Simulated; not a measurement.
Tm I, configuration [Xe] 4f12 6s2 6p1 (not the ground configuration). Method: scalar-relativistic Kohn-Sham, r2SCAN, spin-unpolarised, spherical densities, finite nucleus; meta-GGA in the generalised Kohn-Sham scheme; Fermi nuclear charge, rms radius 5.2256 fm; computed with a radial shooting solver on a logarithmic mesh with Libxc functionals.

Local quantities along the radius. ELF = 1/(1 + alpha^2) is the electron localisation function; alpha = (tau - tau_W)/tau_unif compares the Pauli kinetic energy density with that of the uniform gas; s = |grad rho|/(2 (3 pi^2)^(1/3) rho^(4/3)) is the reduced gradient; r v_xc is r times the local exchange-correlation potential (hartree bohr, multiplicative part alone); -r V(r) is the screened charge that the Kohn-Sham potential presents (atomic units). tau is taken from the large components.

r (bohr)	ELF	alpha	s	r v_xc	-r V(r)
0.001609	0.999	0.02599	0.6963	-0.1715	68.40
0.002216	0.999	0.02918	0.6272	-0.2099	68.15
0.003027	0.999	0.03454	0.5859	-0.2576	67.82
0.004168	0.998	0.04417	0.5669	-0.3178	67.36
0.00574	0.996	0.06210	0.5705	-0.3890	66.73
0.007842	0.991	0.09736	0.5965	-0.4675	65.92
0.0108	0.969	0.1791	0.6465	-0.5566	64.82
0.01475	0.875	0.3779	0.7062	-0.6424	63.44
0.02032	0.574	0.8618	0.7129	-0.5997	61.49
0.02798	0.333	1.416	0.5276	-0.6410	59.12
0.03823	0.454	1.097	0.3029	-0.7787	56.30
0.05264	0.711	0.6377	0.3155	-1.017	52.83
0.07192	0.693	0.6651	0.4496	-1.094	48.67
0.09904	0.382	1.272	0.4442	-1.020	43.64
0.1364	0.473	1.056	0.2157	-1.240	38.23
0.1863	0.732	0.6046	0.3390	-1.496	32.59
0.2566	0.456	1.091	0.5690	-1.224	26.34
0.3534	0.323	1.447	0.1971	-1.255	20.36
0.4828	0.707	0.6443	0.2732	-1.717	15.08
0.6648	0.564	0.8800	0.5357	-1.527	10.20
0.9083	0.337	1.401	0.5566	-1.287	6.777
1.251	0.540	0.9230	0.5825	-1.317	4.547
1.723	0.463	1.077	0.9972	-1.036	2.908
2.353	0.101	2.988	1.181	-0.6983	1.809
3.241	0.434	1.143	0.6901	-0.8531	1.410
4.463	0.749	0.5785	1.136	-0.8705	1.066
6.097	0.410	1.200	2.185	-0.6105	0.6546
8.396	0.044	4.675	4.851	-0.2923	0.2977
11.47	0.002	20.02	12.90	-0.1576	0.1580

On this mesh the ELF has minima near r = 0.028, 0.12, 0.30, 0.91, 2.4 bohr, which separate the shells, and maxima near 0.062 (0.74), 0.19 (0.73), 0.48 (0.71), 1.5 (0.58), 4.5 (0.75).

Self-consistent cycle (total energy in hartree, residual of the potential): 1: -13563.38996, 4e+00; 2: -13566.03557, 3e+00; 3: -13566.86500, 1e+00; 4: -13567.13910, 3e-01; 5: -13567.15825, 2e-01; 6: -13567.16478, 8e-02; 7: -13567.16604, 4e-03; 8: -13567.16604, 9e-04; 9: -13567.16604, 3e-04; 10: -13567.16604, 4e-05; 11: -13567.16604, 5e-06.

The calculation behind this took 0.13 s (wall time) on one thread of Arm Neoverse V2. The host was shared with other jobs.
